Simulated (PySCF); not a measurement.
Compound: Au(CO)Cl, CAuClO (singlet state).
Cartesian coordinates in Å at the PBE0-D3(BJ)/def2-SVP level; atoms count from 1:
```xyz
4
CAuClO angstrom
Au    -0.010    0.009   -0.669
C      0.004    0.001    1.230
O      0.022   -0.015    2.361
Cl    -0.016    0.005   -2.922
```

The closed-shell ground state was solved at several levels (PySCF, density fitting, gas phase). Atoms past krypton carry effective core potentials; spin–orbit coupling is left out.

```json
{"level": "PBE0/pcSseg-1 (def2-TZVP on Au)", "basis functions": "98", "total energy (Eh)": "-709.0276", "HOMO (eV)": "-8.22", "LUMO (eV)": "-2.44", "gap (eV)": "5.78", "dipole (D)": "4.23"}
{"level": "CAM-B3LYP/def2-SVPD", "basis functions": "105", "total energy (Eh)": "-709.0307", "HOMO (eV)": "-9.56", "LUMO (eV)": "-1.46", "gap (eV)": "8.10", "dipole (D)": "4.39"}
```

(1) What might B3LYP/pcSseg-1 (def2-TZVP on Au) (98 basis functions) give for the same quantities?

(2) Over all these levels, which gives the widest orbital gap and which the narrowest?

(3) How far do the dipole and the HOMO energy spread over the levels?

Answers

(1) Total energy -709.3756 Eh, HOMO -7.98 eV, LUMO -2.67 eV, gap 5.31 eV, dipole 4.03 D.

(2) CAM-B3LYP/def2-SVPD (range-separated hybrid) has the widest, 8.10 eV, and B3LYP/pcSseg-1 (def2-TZVP on Au) (global hybrid, 20 % exact exchange) the narrowest, 5.31 eV. Functional and basis both differ between the two, so the spread mixes both effects.

(3) The dipole runs from 4.03 to 4.39 D (mean 4.22 D) and the HOMO from -9.56 to -7.98 eV.

Wall times with 4 atoms in the input: B3LYP/pcSseg-1 Au:def2-TZVP NMR shielding, 5.3 s; PBE0/pcSseg-1 Au:def2-TZVP NMR shielding, 5.6 s; TDDFT CAM-B3LYP/def2-SVPD, 8.4 s. They ran on one thread (processor not recorded). The times give a sense of scale, and aren't a controlled comparison.
